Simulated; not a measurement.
CH$_{4}$Cl$_{2}$SSn (`C[S][SnH]([Cl])[Cl]`). Charge 0, multiplicity 1. Sn: def2 effective core potential.

```xyz
9

C     0.8444   -1.2664    0.5618
S    -0.2203   -1.2082   -0.9120
Sn   -0.9157    1.0438   -0.7720
Cl    0.9684    2.4007   -0.7340
Cl   -1.8877    1.3903    1.3083
H     0.2728   -1.0613    1.4658
H     1.2321   -2.2837    0.6070
H     1.6769   -0.5703    0.4708
H    -1.9710    1.5551   -1.9957
```

(1) What are the harmonic wavenumbers in cm⁻¹ at PBE0-D4/def2-TZVP (finite differences of forces, unscaled)? (Estimate.)

(2) Is this a minimum?

(3) Give the ideal-gas thermochemistry at 298.15 K and 1 bar (rigid rotor, harmonic oscillator; point group Cs, symmetry number 1).

(4) Rotational constants (cm⁻¹)?

Results:

(1) The calculation gave: 40, 93, 110, 116, 146, 200, 365, 373, 385, 542, 556, 717, 978, 986, 1350, 1465, 1476, 1986, 3069, 3165, 3169.

(2) Yes, all 21 modes are real.

(3) Zero-point energy 127.3 kJ/mol; H(298) − E = 152.5 kJ/mol; entropy 405.7 J/(mol·K), of which translation 177.1, rotation 124.1, vibration 104.5; G(298) − E = 31.6 kJ/mol. Modes under 100 cm⁻¹ are hindered rotations or soft bends, so the harmonic entropy is rough.

(4) 0.04897, 0.04038, 0.03067.

Wall times of runs on this molecule (9 atoms): PBE0-D4/def2-TZVP relaxation, 51 s; PBE0-D4/def2-TZVP vibrational analysis, 4 min. They ran on 4 threads (processor not recorded). The program was a development build.
